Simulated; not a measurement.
All-electron atom: the technetium ion Tc4+ in [Kr] 4d3 (the NIST ground configuration).

Calculated with a radial shooting solver on a logarithmic mesh with Libxc functionals: Dirac Kohn-Sham, exchange-only LDA, spin-unpolarised, spherical densities, finite nucleus; open shells are shared between the two j in proportion to 2j + 1; Fermi nuclear charge, rms radius 4.4112 fm.

Energy parts (Ry):
total: -8549.18165
kinetic: 8883.88442
electron-nucleus: -20547.28415
Hartree: 3351.78285
exchange: -237.56478

Orbitals (lengths in bohr, moments of r in powers of bohr; <r^-3> diverges for s and p1/2; r(90%) holds 90 % of the orbital's charge):
[
 {"orbital": "1s1/2", "occ.": "2", "eigenvalue (Ry)": "-1534.197", "<r^-3>": "-", "r(90%)": "0.0615", "small-component weight": "2.46e-02"},
 {"orbital": "2s1/2", "occ.": "2", "eigenvalue (Ry)": "-221.7676", "<r^-3>": "-", "r(90%)": "0.231", "small-component weight": "5.06e-03"},
 {"orbital": "2p1/2", "occ.": "2", "eigenvalue (Ry)": "-204.8945", "<r^-3>": "-", "r(90%)": "0.208", "small-component weight": "5.08e-03"},
 {"orbital": "2p3/2", "occ.": "4", "eigenvalue (Ry)": "-196.2189", "<r^-3>": "2590", "r(90%)": "0.214", "small-component weight": "4.90e-03"},
 {"orbital": "3s1/2", "occ.": "2", "eigenvalue (Ry)": "-41.33664", "<r^-3>": "-", "r(90%)": "0.615", "small-component weight": "1.36e-03"},
 {"orbital": "3p1/2", "occ.": "2", "eigenvalue (Ry)": "-34.84865", "<r^-3>": "-", "r(90%)": "0.619", "small-component weight": "1.31e-03"},
 {"orbital": "3p3/2", "occ.": "4", "eigenvalue (Ry)": "-33.39595", "<r^-3>": "439.7", "r(90%)": "0.635", "small-component weight": "1.27e-03"},
 {"orbital": "3d3/2", "occ.": "4", "eigenvalue (Ry)": "-21.87466", "<r^-3>": "65.02", "r(90%)": "0.634", "small-component weight": "1.15e-03"},
 {"orbital": "3d5/2", "occ.": "6", "eigenvalue (Ry)": "-21.59499", "<r^-3>": "61.83", "r(90%)": "0.639", "small-component weight": "1.14e-03"},
 {"orbital": "4s1/2", "occ.": "2", "eigenvalue (Ry)": "-8.62587", "<r^-3>": "-", "r(90%)": "1.51", "small-component weight": "3.32e-04"},
 {"orbital": "4p1/2", "occ.": "2", "eigenvalue (Ry)": "-6.68807", "<r^-3>": "-", "r(90%)": "1.66", "small-component weight": "2.87e-04"},
 {"orbital": "4p3/2", "occ.": "4", "eigenvalue (Ry)": "-6.45697", "<r^-3>": "70.15", "r(90%)": "1.69", "small-component weight": "2.75e-04"},
 {"orbital": "4d3/2", "occ.": "1.2", "eigenvalue (Ry)": "-3.52161", "<r^-3>": "6.757", "r(90%)": "2.20", "small-component weight": "1.78e-04"},
 {"orbital": "4d5/2", "occ.": "1.8", "eigenvalue (Ry)": "-3.49315", "<r^-3>": "6.410", "r(90%)": "2.22", "small-component weight": "1.75e-04"}
]

The highest occupied level is 4d5/2 at -47.527 eV. The density falls to 0.001 e/bohr^3 at r = 3.05 bohr. For comparison, the ionisation energy in NIST's Atomic Spectra Database is 57 eV (theoretical). In exact Kohn-Sham theory the highest level is minus the ionisation energy, but local and semilocal functionals leave it too shallow, through self-interaction and a potential that decays too fast; potentials with the right tail come closer. Summed over all electrons, <r^2> = 22.45 bohr^2, which gives a Langevin (diamagnetic) susceptibility term of -17.8 x 10^-6 cm^3/mol. The electron density at the nucleus is 9.971e+04 e/bohr^3.

Beside tabulated values, note that spin-unpolarised runs miss the spin-polarisation part of the exchange energy of open shells.

The calculation behind this took 0.1 s of wall time on one thread (processor not recorded).
